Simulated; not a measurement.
Question: The mean radii <r> (bohr) of the occupied orbitals of an atom or ion are listed with their occupations. All-electron calculation, scalar-relativistic Kohn-Sham, exchange-only LDA, spin-polarised, spherical densities, point nucleus. Program: a radial shooting solver on a logarithmic mesh with Libxc functionals.

orbital  occ.      <r>
1s down     1  0.01528
1s up       1  0.01528
2s up       1  0.06430
2s down     1  0.06430
2p up       3  0.05883
2p down     3  0.05883
3s up       1   0.1657
3s down     1   0.1656
3p up       3   0.1682
3p down     3   0.1680
3d up       5   0.1524
3d down     5   0.1522
4s up       1   0.3543
4s down     1   0.3547
4p up       3   0.3749
4p down     3   0.3754
4d up       5   0.3837
4d down     5   0.3844
4f up       7   0.3708
4f down     2   0.3719

Name the element and its charge. Open shells, if any, are filled with parallel spins first.

Answer: Z = 85, astatine, charge +30: At30+ in [Kr] 4d10 4f9. The 1s radius gives Z: for a bare nucleus <r> = (2 gamma + 1)/(2Z) with gamma = sqrt(1 - (Z/c)^2), 0.01511 bohr for Z = 85, and screening makes it slightly larger (0.01528 here). The occupations add up to 55, and the charge is Z minus that.

Time and hardware: the run behind this took 0.24 s of wall time on one thread (processor not recorded).
